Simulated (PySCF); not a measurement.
Calculation: PBE-D3(BJ)/def2-TZVP // PBE0-D3(BJ)/def2-TZVP run with PySCF 2.14.0. Gas-phase values, no solvent. One relaxed conformer stands for a flexible species; it need not be the lowest. 

Reference species (SMILES): `[SiH2]=C[SiH2][SiH3]` (Si–C–Si–Si torsion 0°) (neutral, multiplicity 1).

```yaml
HOMO: -5.99 eV
LUMO: -2.51 eV
```

Changed species: `C/[SiH]=[SiH]/[SiH3]`.

Question: What does the change do to the HOMO and LUMO?

Answer: the HOMO goes up by 1.04 eV, to -4.95 eV; the LUMO goes up by 0.15 eV, to -2.36 eV.
